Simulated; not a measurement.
Exchange energies: the exact (Fock) value of the Kohn-Sham orbitals and density-functional approximations, in hartree. Species: Sb4+ [Kr] 4d10 5s1; Ac+ [Rn] 7s2; Rg [Rn] 5f14 6d10 7s1; Lr3+ [Rn] 5f14; O+ [He] 2s2 2p3. All-electron calculation, non-relativistic Kohn-Sham, LDA (Slater exchange, Perdew-Wang correlation), spin-polarised, spherical densities, point nucleus. Program: a radial shooting solver on a logarithmic mesh with Libxc functionals. Every spin shell is full or empty, so the densities are truly spherical. Functionals are evaluated on that one density, not self-consistently.

exact: Sb4+ -162.594; Ac+ -408.090; Rg -586.797; Lr3+ -519.233; O+ -7.85558
LDA: Sb4+ -154.71; Ac+ -393.15; Rg -567.50; Lr3+ -501.81; O+ -7.0425
B88: Sb4+ -162.61; Ac+ -408.21; Rg -586.95; Lr3+ -519.65; O+ -7.8485
RPBE: Sb4+ -162.19; Ac+ -407.02; Rg -585.27; Lr3+ -518.16; O+ -7.8776
PW91: Sb4+ -162.55; Ac+ -408.14; Rg -586.86; Lr3+ -519.56; O+ -7.8255
OPTX: Sb4+ -164.64; Ac+ -416.13; Rg -599.98; Lr3+ -530.78; O+ -7.8531
AM05: Sb4+ -155.26; Ac+ -393.86; Rg -568.33; Lr3+ -502.62; O+ -7.1861
TPSS: Sb4+ -162.10; Ac+ -406.10; Rg -583.76; Lr3+ -516.84; O+ -7.8846
revTPSS: Sb4+ -161.08; Ac+ -404.30; Rg -581.55; Lr3+ -514.79; O+ -7.8505
r2SCAN: Sb4+ -162.41; Ac+ -407.10; Rg -585.21; Lr3+ -518.11; O+ -7.8519
MS2: Sb4+ -161.61; Ac+ -405.22; Rg -582.67; Lr3+ -515.82; O+ -7.8836
MVS: Sb4+ -162.70; Ac+ -408.14; Rg -586.82; Lr3+ -519.47; O+ -7.8374

Cost: 5 timed runs behind this took 0.1 to 0.39 s of wall time each (median 0.34 s), on one thread (processor not recorded).
